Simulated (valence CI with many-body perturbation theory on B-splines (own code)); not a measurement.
## Cm56+ in brief

Computed by relativistic CI+MBPT: four valence electrons over a frozen Dirac-Fock core [Kr], a basis of 7 s, 7 p, 8 d, 6 f, 4 g, 1 h functions for each j, with the one-electron correlation potential Σ1 (screened to all orders), the two-electron term Σ2, the three-electron term Σ3, Breit, model QED; selected single and double excitations, second order for the rest, scaled by the run's own slope (own B-spline code, finite nucleus).

No measured spectrum was set against this ion. As an estimate, large intervals hold to a few tenths of a per cent, small ones and those within an open d or f shell to about a per cent. The list stops below the first excitations out of the core. Only levels of the ground parity were solved; by the run's estimate the other parity begins above the list, which can be wrong where configurations are misplaced.

Levels are named by their leading jj configuration (3d3/2^4 stands for four electrons in 3d with j = 3/2), which in mixed levels can hold well under half, so a name can repeat and another be missing.

Rates and lifetimes use the calculated energies. Strong lines usually hold to 10 to 20 %, long lifetimes can be off by a factor of two.

What is the ground level?

(4d3/2^4) J=0, composition 61 % 4d4 3P + 23 % 4d4 5D + 16 % 4d4 1S.

How well does LS coupling describe the low levels?

Among the lowest 19 levels the leading LS term, summed over configurations, holds 50 % on average. For single configurations the figures are 49 % in LS and 99 % in jj coupling. Terms mix most in the J = 2 level at 76.36 eV, where the leading one holds 24 %.

What is the ionisation energy?

3516.4 eV; NIST lists 3515 ± 5 eV (theoretical).

Run time: the run behind this took 51 s of wall time on one thread of Arm Neoverse V1. The host was shared, so the time is rough.
